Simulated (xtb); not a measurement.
xtb input:

```bash
xtb mol.xyz --gfn 2 --sp --chrg 0 --uhf 1
```
mol.xyz:
```
5

P      0.03250720    -0.05666463     0.05072503
H      0.00392946    -0.00963856    -1.35582486
H      1.39733700     0.61532213     0.12299923
H     -0.65116604     1.13786303     0.34586113
H     -1.23770843    -0.89357720     0.12608909
```

Q: What final total energy does it print?

A: -4.46579 Eh (GFN2-xTB).
